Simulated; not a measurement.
Program: an electronic-structure code.

Input file:

```yaml
crystal:
  periodic: [false, false, false]
  atoms:
    - { symbol: O, position_ang: [1.047928, -0.636418, 1.234951] }
    - { symbol: C, position_ang: [1.473362, 0.213238, 0.478734] }
    - { symbol: O, position_ang: [0.771967, 0.742155, -0.478962] }
    - { symbol: Sn, position_ang: [-1.114703, -0.147261, -0.414899] }
    - { symbol: H, position_ang: [2.508344, 0.612808, 0.543936] }
    - { symbol: H, position_ang: [-1.859765, 0.25614, 1.061088] }
    - { symbol: H, position_ang: [-0.947146, -1.808122, -0.746264] }
    - { symbol: H, position_ang: [-1.787687, 0.710359, -1.734383] }
magnetization:
  spin_polarized: true
basis:
  gaussian: { orbitals: def2-SVP }
hamiltonian:
  xc: pbe0
neb:
  order_check: false
  images: 5
  f_tol: 0.05
  max_iterations: 8
  max_displacement: 0.02
  optimiser: quickmin
  final_atoms:
    - { symbol: O, position_ang: [2.80162856, -0.88361774, 1.9761905] }
    - { symbol: C, position_ang: [2.55691406, 0.17089202, 1.65594181] }
    - { symbol: O, position_ang: [0.63718714, 0.0770121, -0.46679556] }
    - { symbol: Sn, position_ang: [-1.34159748, -0.05597351, -0.70166944] }
    - { symbol: H, position_ang: [0.92575986, 0.96386349, -0.22164701] }
    - { symbol: H, position_ang: [-2.10925689, 0.38632694, 0.76847348] }
    - { symbol: H, position_ang: [-1.56236437, -1.70304598, -1.08569016] }
    - { symbol: H, position_ang: [-1.81597089, 0.98744167, -1.98060262] }
  initial_path: idpp
```

Command:

```bash
$ dft run input.yaml --threads 2 --pin off --max-ram 3072MiB --backend cpu --events-out ev --progress --plain --runs-dir out
```

**Question.** Does this input run?

**Answer.** The input was rejected before any iteration.

```
Error: YAML parse error: error: line 24 column 14: unknown variant `quickmin`, expected one of quadratic_models, fire, lbfgs
  --> <input>:24:14
   |
22 |   max_iterations: 8
23 |   max_displacement: 0.02
24 |   optimiser: quickmin
   |              ^ unknown variant `quickmin`, expected one of quadratic_models, fire, lbfgs
25 |   final_atoms:
26 |     - { symbol: O, position_ang: [2.80162856, -0.88361774, 1.9761905] }
```

Cost: the PBE0/def2-SVP path search behind this (8 atoms in its input) lasted 0.02 s of wall time on 2 threads of Intel Xeon Platinum 8488C (Sapphire Rapids). The host was shared with other jobs. The program was a development build.
